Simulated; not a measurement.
Geometry optimisation, RKS PBE/def2-SVP.

The input (input.yaml):

```yaml
crystal:
  periodic: [false, false, false]
  atoms:
    - { symbol: Ta, position_ang: [0.0, 0.0, 0.0] }
    - { symbol: "N", position_ang: [2.16, 0.0, 0.0] }
    - { symbol: H, position_ang: [2.69, -0.5118, 0.762] }
    - { symbol: H, position_ang: [2.69, 0.5118, -0.762] }
    - { symbol: O, position_ang: [0.0, 0.0, 2.02] }
    - { symbol: H, position_ang: [-0.2547, -0.9174, 2.3571] }
    - { symbol: F, position_ang: [0.0, 0.0, -1.93] }
    - { symbol: O, position_ang: [-1.01, 1.7493, 0.0] }
    - { symbol: H, position_ang: [-1.4859, 1.8638, 0.8834] }
    - { symbol: O, position_ang: [-1.01, -1.7493, 0.0] }
    - { symbol: H, position_ang: [-1.6563, -1.7655, 0.776] }
basis:
  gaussian: { orbitals: def2-SVP }
hamiltonian:
  xc: pbe
relax:
  f_tol: 0.02
  max_steps: 40
```

Launched with:

```bash
$ dft run input.yaml --threads 4 --pin off --max-ram 5120MiB --backend cpu --events-out ev --progress --plain --runs-dir out
```

Where does it end, and by what steps?

The run ended unconverged. After 39 steps the energy has fallen by 1.151 eV; H11 moved furthest, 1.46 Å.

| step | energy less start (eV) | largest force component (eV/Å) | accepted |
| --- | --- | --- | --- |
| 0 | 0.0000 | 2.184 | yes |
| 2 | -0.8322 | 0.906 | yes |
| 4 | -0.9814 | 0.585 | yes |
| 6 | -1.0033 | 0.777 | no |
| 8 | -1.0328 | 0.332 | yes |
| 10 | -1.0471 | 0.307 | yes |
| 12 | -1.0411 | 0.845 | no |
| 14 | -1.0679 | 0.162 | yes |
| 16 | -1.0706 | 0.061 | yes |
| 18 | -1.0728 | 0.640 | no |
| 20 | -1.0772 | 0.222 | yes |
| 22 | -1.0884 | 0.273 | yes |
| 24 | -1.1046 | 0.229 | yes |
| 26 | -1.1169 | 0.199 | yes |
| 28 | -1.0961 | 1.206 | no |
| 30 | -1.1390 | 0.099 | yes |
| 32 | -1.1419 | 0.055 | yes |
| 34 | -1.1433 | 0.468 | no |
| 36 | -1.1459 | 0.083 | yes |
| 38 | -1.1486 | 0.301 | yes |
| 39 | -1.1513 | 0.239 | yes |

```xyz
11
Properties=species:S:1:pos:R:3
Ta -0.164 -0.054 0.282
N 1.807 -0.291 0.061
H 2.463 -0.566 0.796
H 2.295 -0.002 -0.791
O 0.036 -0.398 2.157
H 0.276 -0.022 3.017
F -0.016 0.638 -1.529
O -1.070 1.626 0.668
H -1.162 2.286 -0.043
O -1.274 -1.551 -0.161
H -1.067 -2.485 -0.351
```

Time of the run: 77 s on 4 threads of Arm Neoverse V1, on a shared host, peak memory 0.19 GiB.
